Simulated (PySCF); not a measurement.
Work out the structure from these simulated measurements.

Formula: C3H12GaN.

| Quantity | Value |
| --- | --- |
| Polarisability | 81.5 au [PBE0/def2-SVPD] |
| 1H NMR | chemical shifts (computed TMS as zero) by class: 4.34 (3 H), 2.38 (9 H) ppm [GIAO B3LYP/pcSseg-1 (pcSseg-2 on Ga)] |
| Dipole | 4.66 D [PBE0/def2-SVPD] |
| XPS | C1s 292.0 (×3), N1s 406.3 eV [ΔSCF SCAN, pcX-2 on the ionised atom, pcseg-1 elsewhere, spin-free X2C] |
| 13C NMR | chemical shifts (computed TMS as zero) by class: 49.5 (3 C) ppm [GIAO B3LYP/pcSseg-1 (pcSseg-2 on Ga)] |
| Rotational structure | rotational constants A, B, C: 4.595, 1.877, 1.876 GHz [PBE0-D3(BJ)/def2-SVP] |
| Couplings | largest of the computed one-bond spin–spin couplings (means over like bonds): 13C–1H +131.5 (×9), 15N–13C -2.5 (×3) Hz [PBE/pcJ-1 (pcSseg-1 on Ga), spin–dipole term left out for some pairs] |

The electronic properties come from PySCF, for the isolated species, density fitting. Levels stand in brackets. Isolated species at its PBE0-D3(BJ)/def2-SVP geometry, gas phase. Relativistic effects, spin–orbit coupling among them, are left out (core-ionisation runs apart) although an element past zinc is present. Each NMR value is the plain mean over a class of atoms that symmetry, rotation or inversion makes alike.

Question: Propose a structure and show how it fits.

Answer: 3 carbons fall into 1 class: carbon bonded to N and 3 H (49.5 ppm, 3 C). Hydrogen classes from least to most shielded: 3 H on a gallium bonded to N and 3 H (4.34 ppm), 9 H on 3 like atoms (carbon bonded to N and 3 H) (2.38 ppm, a mean of values up to 1.0 ppm apart in this geometry). The couplings run between: +131.5 Hz, carbon bonded to N and 3 H and its hydrogen (with 8 like pairs); -2.5 Hz, nitrogen bonded to 3 C and Ga and carbon bonded to N and 3 H (with 2 like pairs). The core levels belong to: C1s 292.0 eV, carbon bonded to N and 3 H; N1s 406.3 eV, nitrogen bonded to 3 C and Ga. No core level of Ga was computed. By its constants the optimised geometry is a nearly prolate symmetric top. Structure: `[H][Ga]([H])([H])<-[N](C)(C)C` (Ga(NMe3)H3). Computed isomers that give other values at the same levels: `[CH3][Ga]([CH3])([CH3])<-[NH3]` (13C chemical shifts (computed TMS as zero) by class: -7.7 (3 C) ppm). The assignments are read from this structure; whether some other isomer fits the data as well wasn't checked. NMR values of atoms bound to Ga lack the spin–orbit term that these neighbours bring.

Cost: 6 timed runs behind this (inputs of 17 atoms) needed 22 s to 4.1 min of wall time each (median 1.7 min), on one thread of Arm Neoverse V1 or Intel Xeon at 2.5 GHz. Of these: B3LYP/pcSseg-1 Ga:pcSseg-2 NMR shielding (2 runs), 22 to 74 s each; TDDFT PBE0/def2-SVPD, 2.2 min; PBE/pcJ-1 Ga:pcSseg-1 indirect spin-spin coupling, 2.2 min; PBE0-D3(BJ)/def2-SVP geometry optimisation, 4.1 min. The times give a sense of scale, and aren't a controlled comparison. The hosts were shared with other jobs.
